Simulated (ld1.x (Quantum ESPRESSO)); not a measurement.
**Configuration tests for lanthanum (La) (PAW)**

ld1.x (Quantum ESPRESSO) 7.5 input, shortened:

```
&input
   title='La', zed=57., rel=1, dft='PBESOL', iswitch=3,
   config='[Xe] 4f0 5d0 6s0 6p0'
 /
 &inputp
   pseudotype=3, lpaw=.true., tm=.true., lloc=-1, rcloc=1.90,
   nlcc=.true., new_core_ps=.true.,
   which_augfun='PSQ', rmatch_augfun_nc=.true.
 /
8
5S  1  0   2.00   0.00  2.15  2.40  0.0
6S  2  0   0.00   0.00  2.15  2.40  0.0
5P  2  1   6.00   0.00  2.75  3.50  0.0
6P  3  1   0.00   0.00  2.75  3.50  0.0
5D  3  2   0.00   0.00  2.90  3.50  0.0
5D  3  2   0.00   1.95  2.90  3.50  0.0
4F  4  3   0.00   0.00  1.45  1.95  0.0
4F  4  3   0.00  -0.20  1.45  1.95  0.0
 &test
   configts(1)='4f0 5s2 5p6 5d0 6s0 6p0'
 /
```

Energies are relative to the spin-unpolarised reference configuration 4f0 5s2 5p6 5d0 6s0 6p0; without spin polarisation the order of configurations can differ from experiment. Not all tests gave a result: test run stopped at test 6 of 7 (negative rho).

```json
{"valence configuration": "4f0 5s2 5p6 5d1 6s2 6p0", "charge": "0", "ΔE all-electron (eV)": "-35.754", "error AE − PS (meV)": "+18"}
{"valence configuration": "4f0 5s2 5p6 5d1 6s1 6p0", "charge": "+1", "ΔE all-electron (eV)": "-29.755", "error AE − PS (meV)": "+9.6"}
{"valence configuration": "4f0 5s2 5p6 5d1 6s0 6p0", "charge": "+2", "ΔE all-electron (eV)": "-18.908", "error AE − PS (meV)": "+1.2"}
{"valence configuration": "4f0 5s2 5p6 5d2 6s0 6p0", "charge": "+1", "ΔE all-electron (eV)": "-29.699", "error AE − PS (meV)": "+20"}
{"valence configuration": "4f1 5s2 5p6 5d1 6s0 6p0", "charge": "+1", "ΔE all-electron (eV)": "-28.860", "error AE − PS (meV)": "-269"}
```

Run time: the calculation behind this needed 2.7 s on one thread (processor not recorded).
